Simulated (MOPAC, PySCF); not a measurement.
[Hf(F)3(CH3)], neutral singlet in the gas phase. 

Cartesian coordinates (Å):
```xyz
8

Hf     0.0065    -0.0059    -0.0133
F     -0.5977    -1.5488     0.9560
F     -1.4169     1.1294    -0.6215
F      1.4317     0.9420     0.8558
C      0.9081    -0.8142    -1.8543
H      1.3006     0.0008    -2.5014
H      0.1635    -1.3884    -2.4483
H      1.7540    -1.4977    -1.6212
```
Charge 0, multiplicity 1.

All levels are single points at this geometry (PBE-D3(BJ)/def2-SVP); Pople sets use spherical d functions. Orbital energies aren't observables, and empty levels follow the basis.

TPSSh-D3(BJ)/def2-TZVP in PySCF gives HOMO (eV) = -7.80.

### Question
Estimate the HOMO (eV) from each of these levels: PBE-D3(BJ)/def2-TZVP in PySCF; B3LYP/6-311+G** (LANL2DZ on Hf) in PySCF; PBE/6-31G* (LANL2DZ on Hf) in PySCF; PM6 in MOPAC; PM7 in MOPAC.

### Answer

```csv
level,HOMO (eV)
PBE-D3(BJ)/def2-TZVP in PySCF,-7.23
B3LYP/6-311+G** (LANL2DZ on Hf) in PySCF,-8.75
PBE/6-31G* (LANL2DZ on Hf) in PySCF,-7.15
PM6 in MOPAC,-10.60
PM7 in MOPAC,-13.20
```
